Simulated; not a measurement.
Basis sets compared for nido-7,8,9-C3B8H12 (C₃H₁₂B₈). Total charge 0; singlet. Geometry PBE-D4/def2-SVP. The program on 4 threads of Intel Xeon 6975P-C on a shared host; times are rough, and most runs start from earlier orbitals.

```xyz
23

C     0.6518   -0.0241    1.4506
C     0.6247   -1.1823   -0.8611
B    -1.5455    0.3402   -0.1524
B    -0.9712   -1.3457   -0.3085
B    -0.9526   -0.5496    1.2804
B    -0.1935    1.4109   -0.7046
C     0.4732   -1.3064    0.6489
B    -0.5046    1.1398    1.0327
B     1.1729    0.3463   -1.2189
B     1.1922    1.1727    0.4303
B    -0.5345   -0.1399   -1.5215
H     1.0211   -0.1146    2.4805
H     0.9757   -2.0648   -1.4120
H    -2.7082    0.6347   -0.2864
H    -1.5861   -2.3627   -0.5013
H    -1.5542   -0.9983    2.2218
H    -0.4285    2.4711   -1.2329
H     0.7831   -2.2502    1.1182
H    -0.8133    1.9853    1.8351
H     1.8318    0.5962   -2.2009
H     1.8669    2.1026    0.8056
H    -0.8660   -0.2735   -2.6731
H     2.0646    0.4124   -0.2307
```

Binding counts from free atoms (C triplet, B doublet, H doublet) in the same basis, without a counterpoise term.

| level | functions | energy (Eh) | HOMO (eV) | LUMO (eV) | binding per atom (eV) | wall time |
| --- | --- | --- | --- | --- | --- | --- |
| PBE-D4/def2-SVP | 214 | -319.7647 | -7.11 | -1.54 | 4.58 | 2.1 s |
| PBE0-D4/def2-SVP | 214 | -319.8502 | -8.19 | -0.70 | 4.56 | 3.1 s |

Task: Estimate the rows for PBE-D4/def2-TZVP, PBE0-D4/def2-TZVP (with forces).

Result: 
```json
{"level": "PBE-D4/def2-TZVP", "functions": "413", "energy (Eh)": "-320.0847", "HOMO (eV)": "-7.14", "LUMO (eV)": "-1.61", "binding per atom (eV)": "4.52", "wall time": "5.5 s"}
{"level": "PBE0-D4/def2-TZVP (with forces)", "functions": "413", "energy (Eh)": "-320.1632", "HOMO (eV)": "-8.17", "LUMO (eV)": "-0.75", "binding per atom (eV)": "4.48", "wall time": "14 s"}
```
